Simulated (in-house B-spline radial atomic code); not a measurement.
# RPA and G0W0 on TPSS: Fl³⁺

Configuration [Rn] 5f14 6d10 7s1, highest spin, mean-field start TPSS. Computed with a B-spline radial code for spherical atoms: all electrons, scalar-relativistic (spin-free one-electron X2C), finite nucleus, each spin shell either full or empty, empty states to l = 9 with an (l + 1/2)⁻⁴ tail; G0W0 by contour deformation at full frequency.

The configuration is carried over from the isoelectronic series.

Without the two-electron picture change, the correlation of inner shells comes somewhat too large for so heavy an element.

RPA overbinds a lone outer s electron by self-correlation, and G0W0 tends to as well.

Command:
```bash
python run_gw.py task.json out
```
Settings (radii: box in bohr, nucleus in fm):
```
Z                        114
electrons                111
configuration            [Rn] 5f14 6d10 7s1
hamiltonian              x2c
method                   tpss,tpss
lmax                     9
rms_radius               6.10357
spin_polarised           True
box_radius               14.14
intervals                67
```

Run time, properties included: 19 s on 1 thread of Arm Neoverse N1, on a shared host.

Energies (hartree):

| term | value |
| --- | --- |
| mean-field total | -49359.21973 |
| Hartree-Fock functional on these orbitals | -49344.51638 |
| direct second order | -12.471 |
| second-order exchange | 2.9851 |
| SOSEX correction | 2.8293 |

What is the RPA correlation energy, and what remains with SOSEX?

RPA gives -11.011 hartree (-2.7 eV per electron); RPA + SOSEX gives -8.1819, and the second-order doubles -9.4854 hartree (no singles). SOSEX takes back 26 % of the RPA value.

Quasi-particle levels (eV):

| level | occupied | mean field | Σx - vxc | Σc | QP weight | G0W0 |
| --- | --- | --- | --- | --- | --- | --- |
| 7s up | yes | -40.95 | -4.14 | ? | ? | ? |
| 6d down | yes | -43.72 | -6.52 | -0.84 | 0.856 | -51.07 |
| 6d up | yes | -44.22 | -6.87 | -0.67 | 0.857 | -51.76 |
| 7s down | no | -39.98 | 7.00 | -2.84 | 0.940 | -35.82 |

G0W0 = mean field + (Σx - vxc) + Σc, with Σc (partial-wave tail included) taken at the quasi-particle energy. Only the outer levels were computed. Levels of low weight are left out.

Where does G0W0 put 7s up?

At -46.05 eV, with Σc = -0.96 eV and a quasi-particle weight of 0.737.
